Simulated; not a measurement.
Two members of one family (Series (HMgX)2), computed with an electronic-structure code in the gas phase. Binding counts from free atoms in the multiplicity of their measured ground term, without zero-point energy. The structures are stationary points that may keep the symmetry of their start.

First: (HMg-mu-NH2)2 (singlet, charge 0, PBE0-D4/def2-SVP geometry).

```xyz
10

Mg    0.707    0.887    0.971
H     1.520    1.907    2.086
N     0.707   -1.157    0.542
Mg   -0.705   -0.886   -0.972
H    -1.515   -1.906   -2.091
N    -0.707    1.157   -0.542
H     0.427   -1.775    1.309
H     1.604   -1.557    0.255
H    -1.605    1.552   -0.250
H    -0.434    1.778   -1.309
```

```json
{"level": "PBE-D4/def2-SVP", "HOMO (eV)": "-5.45", "LUMO (eV)": "-1.21", "gap (eV)": "4.25", "binding per atom (eV)": "2.92"}
{"level": "PBE-D4/def2-TZVP", "HOMO (eV)": "-5.48", "LUMO (eV)": "-1.35", "gap (eV)": "4.13", "binding per atom (eV)": "2.89"}
{"level": "B3LYP-D4/6-31G", "HOMO (eV)": "-6.44", "LUMO (eV)": "-0.63", "gap (eV)": "5.81", "binding per atom (eV)": "2.80"}
{"level": "PBE0-D4/def2-TZVP", "HOMO (eV)": "-6.67", "LUMO (eV)": "-0.65", "gap (eV)": "6.02", "binding per atom (eV)": "2.84"}
{"level": "ωB97X-V/def2-TZVP", "HOMO (eV)": "-9.07", "LUMO (eV)": "0.96", "gap (eV)": "10.03", "binding per atom (eV)": "2.90"}
```

Second: (HMg-mu-Me)2 (singlet, charge 0, PBE0-D4/def2-SVP geometry).

```tsv
atom	x (Å)	y (Å)	z (Å)
Mg1	-1.024	0.888	-0.209
H2	-2.266	2.011	-0.526
C3	1.104	1.069	-0.924
Mg4	1.022	-0.892	0.202
H5	2.246	-2.050	0.458
C6	-1.100	-1.061	0.937
H7	0.847	1.143	-1.999
H8	2.180	0.806	-0.935
H9	1.114	2.114	-0.553
H10	-1.304	-2.030	0.441
H11	-2.111	-0.673	1.169
H12	-0.706	-1.325	1.939
```

**Question.** What does the change do? Estimate second minus first.

**Answer.** 
```tsv
level	Δ HOMO (eV)	Δ LUMO (eV)	Δ gap (eV)	Δ binding per atom (eV)
PBE-D4/def2-SVP	-0.57	-0.22	0.35	0.12
PBE-D4/def2-TZVP	-0.56	-0.08	0.48	0.14
B3LYP-D4/6-31G	-0.58	-0.32	0.26	0.17
PBE0-D4/def2-TZVP	-0.56	-0.12	0.44	0.17
ωB97X-V/def2-TZVP	-0.61	-0.11	0.51	0.13
```

Wall time of the runs with 10 to 12 atoms in the input: PBE-D4/def2-SVP single point (2 runs), 0.7 to 1.9 s each; B3LYP-D4/6-31G single point (2 runs), 0.65 to 2.1 s each; PBE-D4/def2-TZVP single point (4 runs), 1.1 to 3.2 s each; PBE0-D4/def2-TZVP single point (6 runs), 1.6 to 32 s each; wB97X-V/def2-TZVP single point (2 runs), 4.7 to 16 s each; PBE0-D4/def2-SVP relaxation (2 runs), 11 to 54 s each. They ran on 4 threads of Arm Neoverse V2 or Intel Xeon at 2.5 GHz. This isn't a like-for-like benchmark. The hosts were shared, and the program was a development build.
